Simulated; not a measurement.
A set of 12 reactions (ligand exchange), with CCSD(T)/CBS values in kJ/mol:

| reaction | ΔE |
| --- | --- |
| `F/C=C(\Cl)BS` + HCl → `SBCl` + `F/C=C/Cl` | -37.2 |
| `C[Si](C)(N)S` + NH₃ → `C[Si](C)(N)N` + H₂S | 10.1 |
| `[NH2][SnH2][Cl]` + `C[SeH]` → `C[Se][SnH2][Cl]` + NH₃ | -81.8 |
| `C[NH][GeH2][OH]` + H₂Te → `[OH][GeH2][TeH]` + CH₃NH₂ | -51.7 |
| `C=N[SiH](F)F` + `O[SiH2]F` → `F[SiH2]O[SiH](F)F` + `C=N` | -84.0 |
| `[AlH2][B]1[SiH2][Se]1` + H–F → `FB1[SiH2][Se]1` + `[AlH3]` | -94.1 |
| `O[SiH]([SiH3])O[SiH3]` + `N[SiH3]` → `O[SiH]([SiH3])N[SiH3]` + `O[SiH3]` | 48.5 |
| `[NH2][SnH2][Cl]` + H–F → `[NH2][SnH2][F]` + HCl | 36.2 |
| `B[CH2][SnH2][Cl]` + `C[SeH]` → `C[Se][SnH2][Cl]` + `BC` | -65.8 |
| `BO[SiH2][GeH2][F]` + `[OH][GeH3]` → `[F][GeH2][O][GeH3]` + `BO[SiH3]` | -53.5 |
| `B[CH2][GeH2][NH2]` + `N[SiH](O)F` → `[NH2][GeH2][O][SiH](N)F` + `BC` | -51.2 |
| `[SiH3][GeH]1[CH2][NH]1` + H–F → `[F][GeH]1[CH2][NH]1` + SiH₄ | -11.8 |

Computed with an electronic-structure code on PBE0-D4/def2-TZVP structures; ΔE is electronic, products minus reactants. CCSD(T)/CBS is the MP2 limit (def2-TZVPP, def2-QZVPP) plus CCSD(T) − MP2 in def2-TZVPP, frozen cores. This one scheme is used for every species. Double bonds are as drawn, so ΔE can hold a change between cis and trans. Functionals use def2-TZVPP. B3LYP here is the variant with VWN-RPA as its local correlation; programs differ in this. Elements past krypton have def2 core potentials. For Ge, Se, Sn, Te outer-core shells are correlated without core-valence functions, which leaves a few kJ/mol of doubt a bond. Scalar relativity is left out up to krypton. One conformer a species, not always the lowest.

Task: Give the mean, mean absolute and largest difference (level minus CCSD(T)/CBS, kJ/mol) for: PBE-D4, PBE0-D4, B3LYP-D4, ωB97X-V, ωB97M-V, B2PLYP, r2SCAN, PBE0, B3LYP, HF/def2-TZVPP, MP2/def2-TZVPP, SCS-MP2/def2-TZVPP, MP2/def2-QZVPP, CCSD/CBS(def2). (Best estimate.)

Result: the program gave:
```tsv
level	mean	mean absolute	largest
PBE-D4	2.6	6.8	22.0
PBE0-D4	1.5	4.9	15.9
B3LYP-D4	-3.4	5.8	-19.2
ωB97X-V	-3.6	6.6	-20.4
ωB97M-V	-3.0	5.1	-19.2
B2PLYP	-3.7	6.2	-18.6
r2SCAN	-1.9	5.1	-15.8
PBE0	0.9	5.2	15.6
B3LYP	-4.5	8.8	-25.2
HF/def2-TZVPP	-12.0	17.0	-45.7
MP2/def2-TZVPP	-0.1	3.4	-10.1
SCS-MP2/def2-TZVPP	-2.9	6.5	-15.6
MP2/def2-QZVPP	-0.3	2.3	-8.0
CCSD/CBS(def2)	-1.4	2.1	-5.0
```

The largest T1 diagnostic in the set is 0.016, for `[AlH2][B]1[SiH2][Se]1` (customary mark 0.02).

CCSD(T)/CBS is a level of theory with its own doubt, and the functionals carry their triple-zeta basis error, so these figures describe this set and don't rank the functionals.

Wall-clock times of runs on species here (2 to 15 atoms): PBE-D4/def2-TZVPP single point (40 runs), 0.2 to 7.5 s each on 2 to 4 threads, plus one NVIDIA H100 GPU for 2 of the runs; B97M-V/def2-TZVPP single point (28 runs), 0.45 to 22 s each on 2 to 4 threads; CCSD(T)/def2-TZVPP single point (40 runs), 0.25 s to 15 min each on 2 to 4 threads, plus one NVIDIA H100 GPU for 6 of the runs; PBE0-D4/def2-TZVP vibrational analysis (28 runs), 1.2 s to 2.9 min each on 2 to 4 threads, plus one NVIDIA H100 GPU for one of the runs. They ran on various AMD EPYC, Arm Neoverse and Intel Xeon processors (where recorded). Some hosts and some GPUs were shared, and the program was a development build.
